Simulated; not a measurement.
Species: Zn+. Configuration: [Ar] 3d10 4s1. Method: non-relativistic Kohn-Sham, BLYP, spin-polarised, spherical densities, point nucleus; open shells are filled with parallel spins first; computed with a radial shooting solver on a logarithmic mesh with Libxc functionals.

Local quantities along the radius. ELF = 1/(1 + alpha^2) is the electron localisation function; alpha = (tau - tau_W)/tau_unif compares the Pauli kinetic energy density with that of the uniform gas (summed over spins).

r (bohr)    ELF    alpha
0.0022    1.000  0.01607
0.00252   1.000  0.01649
0.002864  1.000  0.01696
0.003281  1.000  0.01754
0.003759  1.000  0.01823
0.004307  1.000  0.01906
0.004934  1.000  0.02005
0.005653  1.000  0.02126
0.006477  0.999  0.02273
0.007361  0.999  0.02442
0.008434  0.999  0.02665
0.009662  0.999  0.02947
0.01107   0.999  0.03306
0.01268   0.999  0.03773
0.01453   0.998  0.04389
0.01665   0.997  0.05220
0.01892   0.996  0.06287
0.02168   0.994  0.07872
0.02483   0.990   0.1017
0.02845   0.982   0.1359
0.0326    0.966   0.1881
0.03735   0.932   0.2698
0.04279   0.863   0.3986
0.04863   0.746   0.5839
0.05572   0.571   0.8664
0.06383   0.405    1.213
0.07313   0.306    1.507
0.08378   0.288    1.571
0.09599   0.350    1.364
0.11      0.479    1.042
0.125     0.621   0.7806
0.1432    0.736   0.5991
0.1641    0.794   0.5089
0.188     0.800   0.4996
0.2153    0.743   0.5887
0.2467    0.586   0.8397
0.2827    0.363    1.325
0.3213    0.231    1.825
0.3681    0.230    1.831
0.4217    0.365    1.319
0.4831    0.568   0.8716
0.5535    0.708   0.6420
0.6341    0.765   0.5544
0.7265    0.767   0.5516
0.8257    0.728   0.6107
0.946     0.642   0.7461
1.084     0.511   0.9786
1.242     0.363    1.326
1.423     0.246    1.750
1.63      0.185    2.100
1.867     0.173    2.187
2.122     0.199    2.008
2.431     0.258    1.695
2.786     0.335    1.409
3.192     0.404    1.214
3.656     0.443    1.121
4.189     0.440    1.129
4.799     0.387    1.259
5.455     0.295    1.546
6.249     0.175    2.172
7.16      0.075    3.510

On this mesh the ELF has minima near r = 0.084, 0.37, 1.9 bohr, which separate the shells, and maxima near 0.19 (0.80), 0.73 (0.77), 3.7 (0.44).

Time and hardware: the run behind this took 0.21 s of wall time on one thread (processor not recorded).
